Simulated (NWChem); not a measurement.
```csv
,SMILES,formula,geometry optimised at
A,[C-](->[Ag][I])#[O+],CAgIO,PBE0/def2-SVP
B,[Cl][PbH],"PbHCl, singlet",PBE0/def2-SVP
C,[O]=[W](=[O])([SH])[Cl],WHSO2Cl,PBE0/def2-SVP
D,[Cl][MoH4][Cl],MoH4Cl2,PBE0/def2-SVP
```

**Question.** Rank by dipole moment, lowest first, as NWChem gives it at LDA (Slater exchange, PW92)/def2-SVP; def2 core potentials past Kr. Flexible species stand in one conformer each, which need not be the lowest.

**Answer.** D (0.72 D), C (2.65 D), B (3.10 D), A (4.46 D)
